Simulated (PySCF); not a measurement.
Spectroscopy problems

[PySCF 2.14.0 with density-fitted response routines: geometry: GFN2-xTB; shieldings: GIAO PBE0/pcSseg-1; relativity neglected; gas phase; equivalent nuclei averaged; single conformer]

Chemical shifts δ = σref − σ; 1H (σ = 31.72 ppm) and 13C (σ = 186.93 ppm) against TMS, all at this level. Where no couplings were computed, multiplicities follow the n + 1 count of equivalent neighbours, and m marks all less simple cases (inequivalent or close neighbours, rings, F or P nearby). Acid and N–H amide carbonyl carbons lie up to 10 ppm further downfield in solution (hydrogen bonding). Shifts are as computed. Against solution values, carbons near 30 ppm lie about +3 ppm off and those near 130 ppm about +5 ppm (rms about the fit 2.1 ppm; single classes can miss by 10 ppm). Of 1328 compounds with measured shifts, 309 miss one by over three times the rms of a fit or turn the order of signals round; such compounds aren't used in these exercises. Signals without a measured value on file couldn't be tested in this way; 1H shifts scatter by 0.2 ppm about their fit, and single ones miss by 0.5 ppm. OH and NH positions are gas-phase values without hydrogen bonding to other molecules.

Question: C$_{6}$H$_{11}$NO. 1H NMR (400 MHz, computed): δ 7.35 (m, 1H), 5.50 (d, 1H), 4.35 (br, 1H), 3.21 (d, 3H), 2.23 (m, 2H), 1.11 (t, 3H). 13C{1H} NMR (computed): δ 165.6 (C), 158.2 (CH), 128.4 (CH), 31.9 (CH2), 26.2 (CH3), 16.7 (CH3). Identify the compound.

Answer: SMILES CC/C=C/C(=O)NC. The formula gives 2 degrees of unsaturation (no ring in the answer). 6 carbon signals for 6 carbons: no two carbons are equivalent. Carbon types of the structure: 1 × C, 2 × CH, 1 × CH2, 2 × CH3, leaving 1 H on heteroatoms. δC 165.6: amide carbonyl carbon; it is a carbonyl in resonance with an O or N lone pair, the region of acids, esters and amides. δC 158.2: β carbon of a C=C–C=O unit; conjugation with the carbonyl draws π density from the β position. δC 128.4: α carbon of a C=C–C=O unit; an sp2 carbon of a C=C bond. δC 26.2: methyl carbon bonded to N; the inductive effect lowers its shielding.

The shifts were computed for this structure.

Question: C$_{6}$H$_{11}$NO. 1H NMR (400 MHz, computed): δ 6.76 (m, 1H), 4.11 (m, 1H), 3.93 (m, 1H), 3.77 (s, 3H), 3.43 (br s, 1H), 3.16 (br s, 1H), 2.93 (s, 3H). 13C{1H} NMR (computed): δ 168.2, 143.1, 87.7, 62.7, 55.7, 30.9. What is it?

Answer: `C=CN(C)C(=C)OC`. Rings plus π bonds: 2 (no ring in the answer). 6 carbon signals for 6 carbons: no two carbons are equivalent. Carbon types of the structure: 1 × C, 1 × CH, 2 × CH2, 2 × CH3, which accounts for all hydrogens. δC 168.2: alkene carbon bearing oxygen; an sp2 carbon further deshielded by the attached heteroatom. δC 143.1: alkene carbon bearing nitrogen; an sp2 carbon further deshielded by the attached heteroatom. δC 87.7, 62.7: β carbon of an enol-ether or enamine type C=C; the O or N lone pair pushes π density onto this β carbon and shields it. δC 55.7: methyl carbon bonded to O; the inductive effect lowers its shielding.

This is the structure that produced the data.

Time and hardware: of two timed runs behind this (PBE0/pcSseg-1 NMR shielding; inputs of 19 atoms), the shorter took 31 s of wall time and the longer 56 s, on one thread of Arm Neoverse V2 (where recorded). Some hosts were shared, so the times are rough.
